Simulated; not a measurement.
Task: Lr49+, configuration [Kr] 4d10 4f8. Calculated with a radial shooting solver on a logarithmic mesh with Libxc functionals: scalar-relativistic Kohn-Sham, LDA (Slater exchange, VWN5 correlation), spin-polarised, spherical densities, finite nucleus; open shells are filled with parallel spins first (spin-orbit coupling, left out, can overturn this in heavy ions); Fermi nuclear charge, rms radius 5.95 fm (estimated from 0.836 A^(1/3) + 0.57 fm). Some entries of the table are withheld. Estimate them.

orbital  occ.  eigenvalue (eV)  r(max) (bohr)  <1/r> (bohr^-1)
1s down     1        -155833.1       0.006499            152.9
1s up       1        -155833.0       0.006499            152.9
2s up       1        -32243.15        0.04018            36.13
2s down     1        -32242.50        0.04018            36.13
2p up       3        -26005.42        0.03566            27.99
2p down     3        -26004.76        0.03566            27.99
3s up       1        -9997.978         0.1146            13.18
3s down     1        -9987.414         0.1146            13.19
3p up       3        -8303.413         0.1203            10.95
3p down     3        -8291.808         0.1203            10.96
3d up       5        -7093.191        0.09889           10.000
3d down     5        -7083.828        0.09880            10.01
4s up       1        -4125.806         0.2500            5.990
4s down     1        -4110.915         0.2501            5.980
4p up       3        -3546.813         0.2708            5.145
4p down     3        -3533.285         0.2709            5.135
4d up       5              (1)         0.2699              (2)
4d down     5              (3)         0.2701              (4)
4f up       7        -2640.241         0.2239            4.401
4f down     1        -2624.404         0.2242            4.393

Result: 
(1) 4d up eigenvalue (eV): -3075.130
(2) 4d up <1/r> (bohr^-1): 4.700
(3) 4d down eigenvalue (eV): -3061.773
(4) 4d down <1/r> (bohr^-1): 4.689

Cost: the calculation behind this took 0.27 s of wall time on one thread (processor not recorded).
